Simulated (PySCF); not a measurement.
GaHFBr, SMILES [Br][GaH][F]. Heavy atoms are numbered as in [GaH:1]([F:3])[Br:4]. Hydrogens are named by the atom that carries them.

Geometry: r2SCAN-D4/def2-TZVP.

All values below come from PySCF with B3LYP/def2-TZVPD.

Mulliken values depend strongly on the basis, most of all with diffuse functions as here. Atomic charges (e), one atom of each kind:

```tsv
atom	meta-Löwdin	IAO	Mulliken
Ga1 (GaH)	0.79	0.88	0.67
H on Ga1	-0.06	-0.13	-0.10
F3	-0.51	-0.53	-0.31
Br4	-0.23	-0.22	-0.25
```
